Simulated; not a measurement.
`CC(F)[TeH]` + H₂ → `CC[TeH]` + H–F at 400 K and 1 bar (hydrogenolysis of a C–F bond).

Calculated with an electronic-structure code (gas phase, PBE0-D4/def2-TZVP geometries, no zero-point term in ΔE). CCSD(T)/CBS adds triple-zeta CCSD(T) − MP2 to the extrapolated MP2 energy (def2 sets, frozen cores). This one scheme is used for every species. def2 core potentials past Kr. For Te outer-core shells are correlated without core-valence functions, which leaves a few kJ/mol of doubt a bond.

```
     species  CCSD(T)/CBS energy (Eh)  H − E (kJ/mol)  S (J/(mol·K))
`CC(F)[TeH]`               -446.61300           195.8          362.2
          H₂                 -1.17544            38.0          139.0
   `CC[TeH]`               -347.43450           213.3          336.4
         H–F               -100.39570            36.5          182.2
```

H − E and S are ideal-gas, rigid-rotor, harmonic terms from PBE0-D4/def2-TZVP, for one conformer and one mirror image of each species. For small species the MP2-based limit differs from directly extrapolated CCSD(T) by up to some mEh (0.8 for H₂); such offsets cancel only in part. 1 Eh = 2625.50 kJ/mol, R = 8.31446 J/(mol·K).

By hand: ΔE, ΔH, ΔS and ΔG.

ΔE = (-347.43450) + (-100.39570) − (-446.61300) − (-1.17544) = -0.04176 Eh = -109.6 kJ/mol. Δ(H − E) = 213.3 + 36.5 − 195.8 − 38.0 = 16.0, so ΔH = -93.6 kJ/mol. ΔS = 336.4 + 182.2 − 362.2 − 139.0 = 17.4 J/(mol·K). ΔG = -93.6 − 400 × (17.4)/1000 = -100.6 kJ/mol.

By hand: the equilibrium constant, and the temperature at which ΔG would vanish if ΔH and ΔS stayed fixed.

log₁₀ K = −ΔG/(RT ln 10) = 13.1. ΔH and −TΔS have one sign here, so there is no such temperature.

ΔH outweighs TΔS. A doubt of 5 kJ/mol in ΔE shifts log₁₀ K by 0.7 here. Other conformers and mirror images would add mixing entropy, several J/(mol·K) or more a flexible species. These are equilibria of isolated gas molecules and say nothing of rates. Largest T1 diagnostic: 0.011 (customary marks: 0.02 for closed shells, 0.045 for open ones).

Wall times of runs on species here (2 to 9 atoms): PBE0-D4/def2-TZVP relaxation (4 runs), 0.15 to 33 s each; PBE0-D4/def2-TZVP vibrational analysis (4 runs), 0.15 s to 2.1 min each. They ran on 2 to 4 threads of virtual AMD Turin (where recorded). Some hosts were shared, so the times are rough. The program was a development build.
